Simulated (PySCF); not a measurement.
A PySCF script (with the pyscf-properties extension) for the NMR shieldings of `BrCC[C@@H]1CO[SiH2]1`, C$_{4}$H$_{9}$BrOSi, on a GFN2-xTB geometry:

```python
import basis_set_exchange as bse
import numpy as np
from pyscf import gto, dft
from pyscf.prop import nmr

atoms = """
Br    2.683925   -0.917225    1.429966
C     2.009443    0.458416    0.222086
C     0.920462   -0.077061   -0.687017
C    -0.308575   -0.519378    0.089669
C    -1.551767   -0.792193   -0.764768
O    -2.453388    0.179739   -0.221075
Si   -1.424005    0.809918    0.908030
H     2.873147    0.806772   -0.342968
H     1.631554    1.255886    0.861192
H     0.648450    0.724737   -1.380415
H     1.312289   -0.910994   -1.279062
H    -0.057379   -1.376940    0.713778
H    -1.979222   -1.787373   -0.635796
H    -1.412897   -0.596122   -1.829821
H    -1.069342    2.197188    0.623772
H    -1.830294    0.553573    2.281019
"""
names = dict.fromkeys(["Br", "C", "O", "Si", "H"], "pcSseg-1")
basis = {el: gto.basis.parse(bse.get_basis(n, elements=[el], fmt="nwchem")) for el, n in names.items()}
mol = gto.M(atom=atoms, basis=basis, charge=0, verbose=0)
mf = dft.RKS(mol, xc="PBE0")
mf.grids.level = 2
mf.grids.alignment = dft.numint.BLKSIZE   # the property module wants whole blocks of grid points
mf.conv_tol = 1e-9
mf.kernel()

calc = nmr.RKS(mf)   # GIAO
C = mf.mo_coeff
Co = C[:, mf.mo_occ > 0]
resp = mf.gen_response(singlet=True, hermi=2)
def vind(x):   # induced exchange potential for any number of trial vectors
    d = np.einsum("pi,xij,qj->xpq", C, 2 * x.reshape(-1, C.shape[1], Co.shape[1]), Co, optimize=True)
    return np.einsum("xpq,pi,qj->xij", resp(d - d.transpose(0, 2, 1)), C, Co, optimize=True).ravel()
mo1, _ = nmr.rhf.solve_mo1(calc, with_cphf=vind)
sigma = calc.kernel(mo1)
for i, s in enumerate(sigma):   # ppm
    print("%2d %-2s %9.2f" % (i, mol.atom_pure_symbol(i), np.trace(s) / 3))
```

Question: What does it print?

Answer: 
```
 0 Br   2357.92
 1 C     139.30
 2 C     148.19
 3 C     150.60
 4 C     108.09
 5 O     304.44
 6 Si    330.87
 7 H      27.90
 8 H      28.56
 9 H      29.48
10 H      29.57
11 H      28.36
12 H      26.59
13 H      27.16
14 H      26.07
15 H      25.84
```

These numbers come from an equivalent density-fitted implementation of the same equations, which agrees with the script to about 0.01 ppm for H and up to a few tenths of a ppm for heavy atoms, so last digits may differ.

Relativistic effects, spin–orbit coupling among them, are left out; they matter for Br and for the light atoms bonded to it.

Size and cost of the density-fitted run: 195 basis functions, 35 s wall time on 1 thread of an Arm Neoverse V2, shared host; peak memory 1 GiB.
